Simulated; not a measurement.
`N[SiH]([SiH3])Cl` + `C=N` → `C=N[SiH](N)Cl` + SiH₄ at 600 K and 1 bar (cleavage of the Si–Si bond).

Program: an electronic-structure code. Geometries: PBE0-D4/def2-TZVP. ΔE: electronic, gas phase. CCSD(T)/CBS adds triple-zeta CCSD(T) − MP2 to the extrapolated MP2 energy (def2 sets, frozen cores). This one scheme is used for every species. One conformer a species, not always the lowest.

```tsv
species	CCSD(T)/CBS energy (Eh)	H − E (kJ/mol)	S (J/(mol·K))
`N[SiH]([SiH3])Cl`	-1096.32520	227.0	453.3
`C=N`	-94.52360	129.6	259.4
`C=N[SiH](N)Cl`	-899.40674	239.9	445.9
SiH₄	-291.46306	108.7	242.3
```

H − E and S are ideal-gas, rigid-rotor, harmonic terms from PBE0-D4/def2-TZVP, for one conformer and one mirror image of each species. 1 Eh = 2625.50 kJ/mol, R = 8.31446 J/(mol·K).

Problem. By hand: ΔE, ΔH, ΔS and ΔG.

Solution. ΔE = (-899.40674) + (-291.46306) − (-1096.32520) − (-94.52360) = -0.02100 Eh = -55.1 kJ/mol. Δ(H − E) = 239.9 + 108.7 − 227.0 − 129.6 = -8.0, so ΔH = -63.1 kJ/mol. ΔS = 445.9 + 242.3 − 453.3 − 259.4 = -24.5 J/(mol·K). ΔG = -63.1 − 600 × (-24.5)/1000 = -48.4 kJ/mol.

Problem. By hand: the equilibrium constant, and the temperature at which ΔG would vanish if ΔH and ΔS stayed fixed.

Solution. log₁₀ K = −ΔG/(RT ln 10) = 4.2. ΔG = 0 at ΔH/ΔS = 2576 K, far beyond where these terms or the molecules hold.

ΔH outweighs TΔS. A doubt of 5 kJ/mol in ΔE shifts log₁₀ K by 0.4 here. Other conformers and mirror images would add mixing entropy, several J/(mol·K) or more a flexible species. These are equilibria of isolated gas molecules and say nothing of rates. Largest T1 diagnostic: 0.012 (customary marks: 0.02 for closed shells, 0.045 for open ones).

Wall-clock times of runs on species here (5 to 10 atoms): PBE0-D4/def2-TZVP relaxation (4 runs), 2 to 68 s each; PBE0-D4/def2-TZVP vibrational analysis (4 runs), 9 s to 3.4 min each. They ran on 2 to 4 threads of Arm Neoverse V2 (where recorded). Some hosts were shared, and the program was a development build.
